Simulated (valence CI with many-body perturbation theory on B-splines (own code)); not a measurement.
Forbidden lines of Th18+

Method: relativistic CI+MBPT: four valence electrons over a frozen Dirac-Fock core [Xe] 4f14, radial functions for each j: 9 s, 9 p, 10 d, 8 f, 5 g, 3 h, 1 i, with the one-electron correlation potential Σ1 (screened to all orders), the two-electron term Σ2, the three-electron term Σ3, Breit, model QED; selected single and double excitations, second order for the rest (own B-spline code, finite nucleus).

No measured levels were compared; by estimate terms of the open shell hold to 2 to 4 % of their energy, and close levels can change places. The list stops below the first excitations out of the core. Only levels of the ground parity were solved; by the run's estimate the other parity begins above the list, which can be wrong where configurations are misplaced.

Lines 51 to 100 of 119 in falling wavelength, among levels below 575300 cm⁻¹, chosen from the decays that carry over 1 % of a level's rate. Wavelengths and rates use the calculated energies, so an error of 3000 cm⁻¹ moves a line at 1437 Å by 4.3 % and its rate by three times that or more. Electric multipoles are in the length gauge, E1 and E2 with the static RPA response of the core. Weak lines are less certain than strong ones. Lines between different terms over intervals too small for the method are left out, as are lines whose strength nearly cancels. The highest levels of a list are the least certain.

Levels are named by their leading jj configuration (3d3/2^4 stands for four electrons in 3d with j = 3/2), which in mixed levels can hold well under half, so a name can repeat and another be missing. Letters in brackets count levels of one name in rising energy.

| λ vac (Å) | Upper | Lower | Type | A (s⁻¹) | Branch % |
| --- | --- | --- | --- | --- | --- |
| 1437 | (5d3/2^2 5d5/2^2) J=3 [b] | (5d3/2^3 5d5/2) J=3 | M1 | 5.43e+02 | 15.4 |
| 1432 | (5d3/2 5d5/2^3) J=2 [a] | (5d3/2^2 5d5/2^2) J=2 [b] | M1 | 2.44e+03 | 21.4 |
| 1426 | (5d3/2 5d5/2^3) J=4 [a] | (5d3/2^2 5d5/2^2) J=3 [a] | M1 | 2.77e+03 | 25.6 |
| 1425 | (5d3/2 5d5/2^3) J=3 [a] | (5d3/2^2 5d5/2^2) J=3 [a] | M1 | 4.81e+03 | 37.0 |
| 1424 | (5d3/2^2 5d5/2^2) J=4 [b] | (5d3/2^3 5d5/2) J=3 | M1 | 9.51e+02 | 87.0 |
| 1421 | (5d3/2^2 5d5/2^2) J=2 [d] | (5d3/2^2 5d5/2^2) J=2 [a] | M1 | 2.39e+01 | 2.6 |
| 1407 | (5d3/2^2 5d5/2^2) J=0 [b] | (5d3/2^2 5d5/2^2) J=1 | M1 | 3.82e+03 | 62.2 |
| 1398 | (5d3/2 5d5/2^3) J=5 | (5d3/2^2 5d5/2^2) J=5 | M1 | 1.78e+03 | 28.7 |
| 1396 | (5d3/2^2 5d5/2^2) J=2 [b] | (5d3/2^3 5d5/2) J=3 | M1 | 1.82e+01 | 1.2 |
| 1391 | (5d3/2 5d5/2^3) J=2 [a] | (5d3/2^2 5d5/2^2) J=3 [b] | M1 | 3.17e+03 | 27.8 |
| 1383 | (5d3/2 5d5/2^3) J=4 [a] | (5d3/2^2 5d5/2^2) J=4 [a] | M1 | 7.45e+03 | 68.9 |
| 1379 | (5d3/2^2 5d5/2^2) J=2 [a] | (5d3/2^3 5d5/2) J=1 | M1 | 6.77e+03 | 81.5 |
| 1373 | (5d3/2 5d5/2^3) J=4 [b] | (5d3/2^2 5d5/2^2) J=4 [c] | M1 | 2.42e+03 | 25.6 |
| 1366 | (5d3/2 5d5/2^3) J=3 [b] | (5d3/2^2 5d5/2^2) J=2 [b] | M1 | 1.45e+03 | 17.6 |
| 1353 | (5d3/2 5d5/2^3) J=6 | (5d3/2^2 5d5/2^2) J=5 | M1 | 3.05e+03 | 55.3 |
| 1352 | (5d3/2 5d5/2^3) J=3 [a] | (5d3/2^2 5d5/2^2) J=2 [a] | M1 | 7.06e+03 | 54.2 |
| 1349 | (5d3/2^3 5d5/2) J=2 | (5d3/2^4) J=0 | E2 | 7.30e+00 | 3.4 |
| 1345 | (5d3/2 5d5/2^3) J=1 [b] | (5d3/2^2 5d5/2^2) J=2 [c] | M1 | 2.75e+03 | 26.3 |
| 1340 | (5d3/2 5d5/2^3) J=3 [c] | (5d3/2^2 5d5/2^2) J=2 [c] | M1 | 1.97e+03 | 29.1 |
| 1340 | (5d3/2 5d5/2^3) J=3 [b] | (5d3/2^2 5d5/2^2) J=4 [b] | M1 | 1.04e+03 | 12.7 |
| 1329 | (5d3/2 5d5/2^3) J=3 [b] | (5d3/2^2 5d5/2^2) J=3 [b] | M1 | 3.04e+03 | 37.0 |
| 1323 | (5d3/2^2 5d5/2^2) J=3 [b] | (5d3/2^3 5d5/2) J=4 | M1 | 2.78e+03 | 79.0 |
| 1314 | (5d3/2^2 5d5/2^2) J=3 [b] | (5d3/2^3 5d5/2) J=2 | M1 | 1.43e+02 | 4.1 |
| 1312 | (5d3/2^2 5d5/2^2) J=4 [b] | (5d3/2^3 5d5/2) J=4 | M1 | 4.48e+01 | 4.1 |
| 1280 | (5d3/2^2 5d5/2^2) J=2 [b] | (5d3/2^3 5d5/2) J=2 | M1 | 9.94e+02 | 66.3 |
| 1255 | (5d3/2 5d5/2^3) J=2 [a] | (5d3/2^2 5d5/2^2) J=1 | M1 | 1.66e+03 | 14.6 |
| 1221 | (5d3/2 5d5/2^3) J=1 [a] | (5d3/2^2 5d5/2^2) J=2 [a] | M1 | 6.40e+03 | 37.5 |
| 1219 | (5d3/2 5d5/2^3) J=5 | (5d3/2^2 5d5/2^2) J=4 [a] | M1 | 9.79e+02 | 15.8 |
| 1208 | (5d3/2 5d5/2^3) J=2 [b] | (5d3/2^2 5d5/2^2) J=2 [c] | M1 | 2.89e+03 | 36.3 |
| 1173 | (5d3/2 5d5/2^3) J=1 [a] | (5d3/2^2 5d5/2^2) J=0 [a] | M1 | 6.33e+03 | 37.1 |
| 1089 | (5d3/2^2 5d5/2^2) J=2 [c] | (5d3/2^3 5d5/2) J=3 | M1 | 6.18e+03 | 74.6 |
| 1080 | (5d3/2 5d5/2^3) J=2 [a] | (5d3/2^2 5d5/2^2) J=3 [a] | M1 | 3.22e+03 | 28.2 |
| 1058 | (5d3/2 5d5/2^3) J=1 [b] | (5d3/2^2 5d5/2^2) J=2 [b] | M1 | 2.50e+02 | 2.4 |
| 1042 | (5d3/2 5d5/2^3) J=3 [b] | (5d3/2^2 5d5/2^2) J=3 [a] | M1 | 9.64e+02 | 11.8 |
| 1039 | (5d3/2 5d5/2^3) J=3 [c] | (5d3/2^2 5d5/2^2) J=4 [b] | M1 | 2.97e+02 | 4.4 |
| 1031 | (5d3/2^2 5d5/2^2) J=4 [c] | (5d3/2^3 5d5/2) J=3 | M1 | 1.96e+03 | 64.3 |
| 1019 | (5d3/2 5d5/2^3) J=3 [b] | (5d3/2^2 5d5/2^2) J=4 [a] | M1 | 1.15e+03 | 14.1 |
| 1017 | (5d3/2^2 5d5/2^2) J=2 [c] | (5d3/2^3 5d5/2) J=2 | M1 | 1.81e+03 | 21.8 |
| 1010 | (5d3/2^2 5d5/2^2) J=2 [b] | (5d3/2^3 5d5/2) J=1 | M1 | 3.42e+02 | 22.8 |
| 1003 | (5d3/2 5d5/2^3) J=3 [b] | (5d3/2^2 5d5/2^2) J=2 [a] | M1 | 1.98e+02 | 2.4 |
| 1000 | (5d3/2 5d5/2^3) J=0 | (5d3/2^2 5d5/2^2) J=1 | M1 | 4.09e+03 | 76.0 |
| 997.1 | (5d3/2 5d5/2^3) J=4 [b] | (5d3/2^2 5d5/2^2) J=3 [b] | M1 | 2.33e+03 | 24.7 |
| 971.3 | (5d3/2 5d5/2^3) J=2 [b] | (5d3/2^2 5d5/2^2) J=2 [b] | M1 | 2.56e+02 | 3.2 |
| 958.0 | (5d3/2 5d5/2^3) J=1 [b] | (5d3/2^2 5d5/2^2) J=1 | M1 | 1.40e+03 | 13.4 |
| 952.3 | (5d3/2 5d5/2^3) J=2 [b] | (5d3/2^2 5d5/2^2) J=3 [b] | M1 | 8.09e+02 | 10.2 |
| 887.2 | (5d3/2 5d5/2^3) J=4 [b] | (5d3/2^2 5d5/2^2) J=5 | M1 | 3.30e+03 | 34.9 |
| 886.5 | (5d3/2 5d5/2^3) J=2 [b] | (5d3/2^2 5d5/2^2) J=1 | M1 | 1.50e+03 | 18.9 |
| 866.0 | (5d3/2^2 5d5/2^2) J=2 [d] | (5d3/2^3 5d5/2) J=3 | M1 | 5.67e+01 | 6.2 |
| 866.0 | (5d3/2^2 5d5/2^2) J=2 [d] | (5d3/2^3 5d5/2) J=3 | E2 | 4.69e+01 | 5.1 |
| 850.6 | (5d3/2 5d5/2^3) J=3 [c] | (5d3/2^2 5d5/2^2) J=3 [a] | M1 | 6.98e+02 | 10.3 |

Time and hardware: the run behind this took 2.9 min of wall time on one thread of Arm Neoverse V1. The host was shared with other jobs.
